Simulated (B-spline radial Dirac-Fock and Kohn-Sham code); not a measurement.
Subshell cross sections of Ra⁷⁺, photon energy 6330 eV

System: radium as Ra⁷⁺ in the configuration [Xe] 4f14 5d10 6s2 6p1.

Input of the calculation (task.json; shells as n, l, electrons):

```json
{"items": [{
  "Z": 88,
  "q": 7,
  "cfg": [[1, 0, 2], [2, 0, 2], [2, 1, 6], [3, 0, 2], [3, 1, 6], [3, 2, 10], [4, 0, 2], [4, 1, 6], [4, 2, 10], [4, 3, 14], [5, 0, 2], [5, 1, 6], [5, 2, 10], [6, 0, 2], [6, 1, 1]],
  "A": 226,
  "rrms": 5.7211,
  "do": ["binding", "quiet", "photo", "scan"],
  "hv": [41.3, 58.7, 101.0, 156.0, 644.0, 707.0, 1210.0, 2010.0, 3200.0, 4990.0, 6330.0, 7190.0, 7200.0, 16800.0, 22400.0, 35200.0, 37100.0, 37300.0, 54800.0, 57300.0, 66000.0, 81900.0, 147000.0, 153000.0]
}]}
```

Launch: `python xray_run.py task.json out`

These are calculated numbers from a radial finite-basis atomic code; the model is the independent-particle Dirac-Slater model, thresholds from Dirac-Fock. The asymmetry parameter β is from the dipole term alone. Kinetic energies are from the vacuum level. Open shells are spread statistically over j, without multiplet splitting.

The last column is dσ/dΩ = σ/(4π) · [1 − (β/2) P₂(cos θ)] at θ = 90° from the beam of unpolarised light.

```tsv
subshell	electrons	binding (eV)	kinetic (eV)	σ (kb)	β	dσ/dΩ (kb/sr)
3s	2	4922.0	1408.0	10.3	1.82	1.19
3p1/2	2	4582.5	1747.5	15.4	1.45	1.67
3p3/2	4	3884.1	2445.9	33.4	1.54	3.69
3d3/2	4	3343.0	2987.0	35.1	1.24	3.66
3d5/2	6	3200.3	3129.7	46.6	1.23	4.85
4s	2	1307.3	5022.7	3.35	1.86	0.390
4p1/2	2	1156.1	5173.9	4.32	1.68	0.488
4p3/2	4	976.8	5353.2	8.46	1.74	0.965
4d3/2	4	733.3	5596.7	6.72	1.40	0.723
4d5/2	6	700.0	5630.0	8.88	1.30	0.937
4f5/2	6	378.9	5951.1	1.68	0.94	0.165
4f7/2	8	371.0	5959.0	2.05	0.90	0.200
5s	2	347.6	5982.4	0.856	1.86	0.0999
5p1/2	2	289.0	6041.0	1.00	1.71	0.113
5p3/2	4	249.8	6080.2	1.89	1.77	0.217
5d3/2	4	161.3	6168.7	1.18	1.42	0.127
5d5/2	6	155.7	6174.3	1.54	1.31	0.163
6s	2	111.8	6218.2	0.199	1.86	0.0232
6p1/2	0.33	96.31	6233.7	0.0356	1.71	0.00405
6p3/2	0.67	88.21	6241.8	0.0682	1.77	0.00783
```

Branching ratios of the spin-orbit partners (statistical value in brackets): 3p 2.18 (2.00), 3d 1.33 (1.50), 4p 1.96 (2.00), 4d 1.32 (1.50), 4f 1.22 (1.33), 5p 1.89 (2.00), 5d 1.31 (1.50), 6p 1.92 (2.00).

Run: 7.7 s of CPU time on 1 thread of Neoverse-V1 (shared host), peak memory 0.42 GiB.
